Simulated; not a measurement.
Ionisation ladder of thorium, from Th22+ to Th43+. Each ion is in the ground configuration listed by NIST, and IE = E(next ion) - E(this ion). Method: scalar-relativistic Kohn-Sham, LDA (Slater exchange, VWN5 correlation), spin-polarised, spherical densities, finite nucleus; open shells are filled with parallel spins first (spin-orbit coupling, left out, can overturn this in heavy ions); Fermi nuclear charge, rms radius 5.7848 fm; computed with a radial shooting solver on a logarithmic mesh with Libxc functionals.

\begin{tabular}{lrrrrrrrrr}
species & configuration & E (hartree) & IE, Delta-SCF (eV) & -e(HOMO) (eV) & HOMO & <r> HOMO (bohr) & IE, NIST (eV) & kind & error (eV) \\ \hline
Th22+ & [Xe] 4f14 & -26243.5554 & 648.60 & 633.85 & 5p & 0.724 & 650 & theory & -1.4 \\
Th23+ & [Kr] 4d10 4f14 5s2 5p5 & -26219.7199 & 679.12 & 664.36 & 5p down & 0.718 & 680 & theory & -0.9 \\
Th24+ & [Kr] 4d10 4f14 5s2 5p4 & -26194.7626 & 709.58 & 694.90 & 5p down & 0.712 & 720 & theory & -10.4 \\
Th25+ & [Kr] 4d10 4f14 5s2 5p3 & -26168.6860 & 746.91 & 731.69 & 5p up & 0.707 & 750 & theory & -3.1 \\
Th26+ & [Kr] 4d10 4f14 5s2 5p2 & -26141.2377 & 778.45 & 763.23 & 5p up & 0.702 & 830 & theory & -51.6 \\
Th27+ & [Kr] 4d10 4f14 5s2 5p1 & -26112.6303 & 809.87 & 794.77 & 5p up & 0.696 & 870 & theory & -60.1 \\
Th28+ & [Kr] 4d10 4f14 5s2 & -26082.8683 & 952.95 & 936.65 & 5s & 0.640 & 970 & theory & -17.0 \\
Th29+ & [Kr] 4d10 4f14 5s1 & -26047.8479 & 989.91 & 973.50 & 5s up & 0.635 & 1010 & theory & -20.1 \\
Th30+ & [Kr] 4d10 4f14 & -26011.4695 & 1158.1 & 1128.8 & 4f & 0.353 & 1090 & theory & +68.1 \\
Th31+ & [Kr] 4d10 4f13 & -25968.9107 & 1218.1 & 1188.3 & 4f down & 0.349 & 1160 & theory & +58.1 \\
Th32+ & [Kr] 4d10 4f12 & -25924.1469 & 1279.1 & 1248.8 & 4f down & 0.345 & 1240 & theory & +39.1 \\
Th33+ & [Kr] 4d10 4f11 & -25877.1403 & 1341.2 & 1310.4 & 4f down & 0.341 & 1310 & theory & +31.2 \\
Th34+ & [Kr] 4d10 4f10 & -25827.8535 & 1404.2 & 1372.9 & 4f down & 0.338 & 1380 & theory & +24.2 \\
Th35+ & [Kr] 4d10 4f9 & -25776.2502 & 1468.2 & 1436.5 & 4f down & 0.334 & 1460 & theory & +8.2 \\
Th36+ & [Kr] 4d10 4f8 & -25722.2949 & 1533.1 & 1501.0 & 4f down & 0.331 & 1530 & theory & +3.1 \\
Th37+ & [Kr] 4d10 4f7 & -25665.9529 & 1614.6 & 1581.5 & 4f up & 0.326 & 1600 & theory & +14.6 \\
Th38+ & [Kr] 4d10 4f6 & -25606.6165 & 1682.5 & 1648.9 & 4f up & 0.323 & 1680 & theory & +2.5 \\
Th39+ & [Kr] 4d10 4f5 & -25544.7870 & 1751.3 & 1717.3 & 4f up & 0.320 & 1760 & theory & -8.7 \\
Th40+ & [Kr] 4d10 4f4 & -25480.4291 & 1821.0 & 1786.6 & 4f up & 0.316 & 1830 & theory & -9.0 \\
Th41+ & [Kr] 4d10 4f3 & -25413.5079 & 1891.7 & 1856.8 & 4f up & 0.313 & 1910 & theory & -18.3 \\
Th42+ & [Kr] 4d10 4f2 & -25343.9893 & 1963.3 & 1928.0 & 4f up & 0.311 & 1980 & theory & -16.7 \\
Th43+ & [Kr] 4d10 4f1 & -25271.8399 & 2035.8 & 2000.0 & 4f up & 0.308 & 2060 & theory & -24.2 \\
\end{tabular}

Reference values: NIST Atomic Spectra Database (exp. = measured, semi-emp. = semi-empirical, theory = theoretical value adopted there). The ionisation energy per charge of the ion left behind rises most, in proportion, at Th28+ ([Kr] 4d10 4f14 5s2), from 28.924 to 32.860 eV. Open shells are spherical and high-spin; term and fine-structure splittings are not resolved. Spin-orbit splitting is averaged out at the scalar-relativistic level.

Cost: 23 timed runs behind this took 0.19 to 0.27 s of wall time each (median 0.22 s), on one thread (processor not recorded).
